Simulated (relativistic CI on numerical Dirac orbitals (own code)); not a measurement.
## Electric-dipole transitions in Rn XXI

Method of calculation: Dirac-Coulomb-Breit CI, KLI orbitals optimised for each configuration, QED by a radiative potential, unscaled Slater integrals (own radial code, finite nucleus).

CI space (outside the closed core [Kr] 4d10): 4f14 5s2 5p4, 4f14 5s 5p5, 4f14 5s2 5p3 5d, 4f14 5p6, 4f14 5s 5p4 5d, 4f14 5s2 5p3 5f, 4f13 5s2 5p5, 4f14 5s 5p4 5f, 4f14 5s2 5p3 5g, 4f14 5s2 5p3 6s, 4f14 5p5 5d. Double excitations out of closed p, d and f shells are left out; levels of such configurations are missing from the list, as are those of other unlisted configurations, and high levels can miss mixing partners.

```
λ vac (Å)                       Lower                       Upper   A (s⁻¹)        gf  Branching (%)
   92.977       4f14 5s2 5p4 3P_2 [1]  4f14 5s2 5p3 5d 3P°_2 [30]  9.60e+11  6.22e+00           98.9
   93.009       4f14 5s2 5p4 3P_2 [1]  4f14 5s2 5p3 5d 3D°_3 [29]  9.82e+11  8.91e+00           99.6
   93.059       4f14 5s2 5p4 3P_2 [1]  4f14 5s2 5p3 5d 3S°_1 [28]  9.25e+11  3.60e+00           98.8
   93.931       4f14 5s2 5p4 1S_0 [2]  4f14 5s2 5p3 5d 1P°_1 [32]  8.20e+11  3.25e+00           85.7
   94.266       4f14 5s2 5p4 1D_2 [4]  4f14 5s2 5p3 5d 1F°_3 [52]  8.84e+11  8.25e+00          100.0
   107.18   4f14 5s2 5p3 5d 3F°_2 [5]   4f14 5s2 5p3 5f 3F_3 [86]  5.10e+11  6.15e+00           58.5
   109.21   4f14 5s2 5p3 5d 3F°_3 [9]   4f14 5s2 5p3 5f 3H_4 [85]  3.73e+11  6.01e+00           72.6
   111.34  4f14 5s2 5p3 5d 3G°_4 [20]  4f14 5s2 5p3 5f 1H_5 [128]  3.71e+11  7.58e+00           83.6
   115.83  4f14 5s2 5p3 5d 3F°_4 [11]   4f14 5s2 5p3 5f 3G_5 [83]  5.03e+11  1.11e+01           99.6
   116.49  4f14 5s2 5p3 5d 5D°_4 [23]  4f14 5s2 5p3 5f 5F_5 [123]  4.53e+11  1.01e+01           96.1
   116.75       4f14 5s2 5p4 3P_1 [3]  4f14 5s2 5p3 5d 1D°_2 [40]  4.39e+11  4.49e+00           58.0
   116.79       4f14 5s2 5p4 1D_2 [4]      4f14 5s 5p5 1P°_1 [42]  6.20e+11  3.80e+00           96.3
   117.46  4f14 5s2 5p3 5d 3G°_5 [27]  4f14 5s2 5p3 5f 3H_6 [131]  3.97e+11  1.07e+01          100.0
   117.51       4f14 5s2 5p4 3P_0 [7]  4f14 5s2 5p3 5d 3D°_1 [73]  7.88e+11  4.89e+00           96.6
   118.93      4f14 5s 5p5 3P°_2 [14]   4f14 5s2 5p3 5f 3F_3 [90]  3.72e+11  5.53e+00           49.0
   119.62       4f14 5s2 5p4 1D_2 [4]  4f14 5s2 5p3 5d 1D°_2 [40]  3.03e+11  3.25e+00           40.1
   121.17  4f14 5s2 5p3 5d 3D°_3 [12]   4f14 5s2 5p3 5f 3F_4 [87]  4.09e+11  8.11e+00           64.5
   122.74       4f14 5s2 5p4 1D_2 [4]  4f14 5s2 5p3 5d 1F°_3 [37]  3.46e+11  5.47e+00           88.2
   124.63       4f14 5s2 5p4 3P_2 [1]      4f14 5s 5p5 3P°_2 [14]  1.96e+11  2.29e+00           96.7
   125.94       4f14 5s2 5p4 3P_2 [1]  4f14 5s2 5p3 5d 3D°_3 [12]  2.56e+11  4.26e+00          100.0
```

Terms are leading LS components. Brackets give the number of a level in order of energy, since labels repeat. The list gives strong lines, with weight on those to low levels, without lines whose two gauges differ by over a factor of 2.5, among the lowest 200 of 278 levels, so that lines to higher ones, which can be the strongest, are missing. Levels whose partners in the same complex of configurations lie outside the list can be far off, and so can their lines. Rates are taken at the computed energies, electric ones in the length gauge.

At this charge energies of transitions that change n are usually good to better than 1 %, and those within a shell (Δn = 0) to a few per cent.

(1) From the table, what is the radiative lifetime of 4f14 5s2 5p3 5d 1D°_2?

Results:

(1) The listed rates from this level add up to about 7.42e+11 s⁻¹, 98 % of its decay; with all channels τ = 1.32e-12 s.

LS names give the leading component of a level, which can be under half, so a name can repeat, a term be missing and a line seem to break the LS rules.

The calculation behind this took 1.1 s on one thread of Arm Neoverse V1. The host was shared with other jobs, which can slow a run.
